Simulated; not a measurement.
The cluster Ge₃C₄. Charge 0, multiplicity 1. Geometry PBE0-D4/def2-SVP; atoms count from 1.

```xyz
7

Ge   -1.834   -0.345   -2.422
Ge    1.076    1.727    1.153
Ge   -0.568    1.151   -0.972
C    -0.055   -0.979    0.097
C     0.734   -0.586    1.097
C     1.461    0.013    1.977
C    -0.814   -0.981   -0.930
```

The restricted singlet is unstable towards broken spin symmetry in Hartree–Fock (as tested in another run); at PBE0-D4/def2-TZVP this wasn't settled. Another isomer (singlet) lies 0.35 eV lower at PBE0-D4/def2-TZVP; other spin states weren't run for this one.

(1) Estimate the Mulliken populations from the PBE0/def2-TZVP orbitals of the program.

(2) And the Mayer bond orders between bonded heavy atoms (over 0.3)?

Answers

(1) 
```tsv
atom	charge (e)
Ge1	0.10
Ge2	0.23
Ge3	0.04
C4	-0.09
C5	0.19
C6	-0.41
C7	-0.06
```
Mulliken values and Mayer orders depend strongly on the basis.

(2) Ge1–Ge3 1.09 (2.44 Å); Ge1–C7 0.86 (1.92 Å); Ge2–Ge3 0.76 (2.75 Å); Ge2–C5 0.36 (2.34 Å); Ge2–C6 1.09 (1.94 Å); Ge3–C7 0.57 (2.15 Å); C4–C5 1.53 (1.33 Å); C4–C7 2.23 (1.28 Å); C5–C6 1.61 (1.29 Å). Values over 0.3 also appear between atoms too far apart for a bond (Ge3–C4 0.32 at 2.44 Å); they arise where an orbital or an unpaired electron spreads over both atoms.
